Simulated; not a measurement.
The francium ion Fr2+ inside a hard spherical wall (all orbitals vanish at R), configuration held at [Hg] 6p5 and not refilled when levels cross. Calculated with a radial shooting solver on a logarithmic mesh with Libxc functionals: scalar-relativistic Kohn-Sham, PBE, spin-unpolarised, spherical densities, finite nucleus; Fermi nuclear charge, rms radius 5.6951 fm. Eigenvalues in eV, with the zero of energy where the potential of the charges vanishes at infinity; a dash marks a level that is unbound or too diffuse for the functional's potential to be trusted. A positive occupied level is held by the wall or, in an anion where self-interaction has pushed it up, behind a barrier. The pressure on the wall is -dE/dV.

R (bohr)	E (hartree)	kinetic (hartree)	e(5p)	e(5d)	e(6s)	e(6p)	e(7s, empty)	e(6d, empty)	pressure (GPa)
free	-24247.4422	27891.362	-159.74	-73.730	-43.823	-26.818	-12.144	-11.189	0
20	-24247.4422	27891.362	-159.74	-73.730	-43.823	-26.818	-12.144	-11.189	< 0.0001
15	-24247.4422	27891.362	-159.74	-73.730	-43.823	-26.818	-12.144	-11.189	< 0.0001
12	-24247.4422	27891.362	-159.74	-73.730	-43.823	-26.818	-12.143	-11.189	< 0.0001
10	-24247.4422	27891.362	-159.74	-73.730	-43.823	-26.818	-12.134	-11.185	< 0.0001
8	-24247.4421	27891.363	-159.73	-73.729	-43.822	-26.817	-12.007	-11.137	0.00205
7	-24247.4419	27891.366	-159.72	-73.718	-43.813	-26.808	-11.671	-11.004	0.0290
6	-24247.4395	27891.396	-159.64	-73.641	-43.749	-26.742	-10.591	-10.554	0.391
4	-24247.2351	27892.922	-156.88	-70.986	-41.587	-24.079	4.088	-3.821	63.5
3	-24245.7368	27900.958	-147.82	-62.504	-33.198	-12.430	46.072	16.892	953
2	-24229.9929	27966.936	-109.75	-25.298	26.179	66.347	248.74	126.51	26500

Time and hardware: 11 timed runs behind this took 0.14 to 0.21 s of wall time each (median 0.16 s), on one thread (processor not recorded).
